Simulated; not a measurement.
Results of a calculation; reference values are marked as such.
Correlation energies from several functionals, in hartree. Species: Eu [Xe] 4f7 6s2; In2+ [Kr] 4d10 5s1; Eu60+ [He] 2s1; Ac2+ [Rn] 7s1; K+ [Ar]. Level of theory: non-relativistic Kohn-Sham, exchange-only LDA, spin-polarised, spherical densities, point nucleus (a radial shooting solver on a logarithmic mesh with Libxc functionals). Every spin shell is full or empty, so the densities are truly spherical. Functionals are evaluated on that one density, not self-consistently.

| functional | Eu | In2+ | Eu60+ | Ac2+ | K+ |
|---|---|---|---|---|---|
| PW92 | -6.1702 | -4.5638 | -0.38300 | -9.2103 | -1.4692 |
| VWN5 | -6.1964 | -4.5841 | -0.38359 | -9.2467 | -1.4759 |
| Wigner | -3.2892 | -2.5101 | -0.11981 | -4.6885 | -0.93912 |
| Chachiyo | -6.0868 | -4.5039 | -0.38030 | -9.1142 | -1.4432 |
| PBE | -3.5186 | -2.5376 | -0.058769 | -5.4351 | -0.72221 |
| LYP | -3.2441 | -2.4145 | -0.096056 | -4.7565 | -0.77164 |
| P86 | -3.9819 | -2.8710 | -0.30557 | -6.1128 | -0.82074 |
| PW91 | -3.7918 | -2.7435 | -0.095307 | -5.8314 | -0.79020 |
| AM05 | -5.7765 | -4.2525 | -0.33539 | -8.6931 | -1.3360 |
| OP (B88) | -3.1533 | -2.3496 | -0.091760 | -4.6676 | -0.74795 |
| TPSS | -3.5206 | -2.5380 | -0.057340 | -5.4307 | -0.72660 |
| SCAN | -3.5675 | -2.5302 | -0.063332 | -5.4758 | -0.70897 |
| r2SCAN | -3.5841 | -2.5440 | -0.063478 | -5.4964 | -0.71594 |
| B95 | -4.3403 | -3.0966 | -0.13561 | -6.7928 | -0.84754 |
| Tao-Mo | -3.4217 | -2.4516 | -0.041704 | -5.3182 | -0.66790 |

Time and hardware: 5 timed runs behind this took 0.08 to 0.43 s of wall time each (median 0.29 s), on one thread (processor not recorded).
